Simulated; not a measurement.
GeEtH3 (C₂H₈Ge). Charge 0, multiplicity 1. Geometry relaxed at B3LYP-D4/def2-SVP.

```xyz
11

Ge    0.995   -1.156    0.009
C     0.186    0.600   -0.395
C    -1.182    0.809    0.264
H     0.109    0.685   -1.492
H     0.900    1.376   -0.072
H    -1.600    1.801    0.022
H    -1.912    0.054   -0.070
H    -1.119    0.739    1.362
H     0.033   -2.291   -0.413
H     1.257   -1.283    1.528
H     2.334   -1.335   -0.742
```

Estimate the harmonic wavenumbers at RKS B3LYP-D4/def2-SVP (unscaled). Is this a minimum?

119, 221, 227, 489, 514, 611, 740, 838, 888, 891, 977, 984, 1050, 1245, 1250, 1400, 1441, 1474, 1477, 2113, 2115, 2119, 3020, 3040, 3084, 3094, 3106 cm⁻¹. Yes, no mode is imaginary beyond noise. Zero-point energy 230.4 kJ/mol. It took 2 min on 4 threads of Intel Xeon on a shared host.
